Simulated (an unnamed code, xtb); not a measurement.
One start, two levels: C2H6F2Si (intended: SMILES C[Si](C)(F)F), bond C3-H9 stretched by 1.4 A.

```xyz
11

C      0.4991     0.9063    -1.3278
Si    -0.6426     0.0307    -0.1386
C      0.3627    -0.7583     1.2220
F     -1.7182     1.1436     0.5304
F     -1.5060    -1.1606    -0.9625
H      1.2068     0.1739    -1.7676
H     -0.0983     1.3751    -2.1363
H      1.0672     1.6897    -0.7854
H     -1.1721    -1.9354     2.8205
H      1.0705    -1.4904     0.7815
H      0.9308     0.0254     1.7637
```
Charge 0, spin multiplicity 1.

With GFN2-xTB (xtb) the first stationary point (minimum) lies 114.4 kcal/mol below the start; the intended bonds are there; point group C2v.

Question: What does PBE0/def2-TZVP, restricted in the unnamed code give from the same start?

Answer: The same connectivity: the first stationary point (minimum) lies 129.6 kcal/mol below the start; the intended bonds are there; point group C2v.
Bonds (Å): C1–Si2 1.845, C1–H6 1.093, C1–H7 1.092, C1–H8 1.093, Si2–C3 1.845, Si2–F4 1.596, Si2–F5 1.596, C3–H9 1.092, C3–H10 1.093, C3–H11 1.093; angles (°): Si2–C1–H6 110.9, Si2–C1–H7 110.5, Si2–C1–H8 110.9, H6–C1–H7 108.1, H6–C1–H8 108.2, H7–C1–H8 108.1, C1–Si2–C3 115.9, C1–Si2–F4 108.7, C1–Si2–F5 108.7, C3–Si2–F4 108.7, C3–Si2–F5 108.7, F4–Si2–F5 105.8, Si2–C3–H9 110.5, Si2–C3–H10 110.9 (the first ones only).  Bonds are judged by distance (1.2 times the sum of covalent radii, 1.32 for bridging hydrogen, 1.5 where pieces are held stiffly; atoms across a flat four-ring of two O, N, S or halogen bridges, and doubly bridged s-block atoms, are not joined).
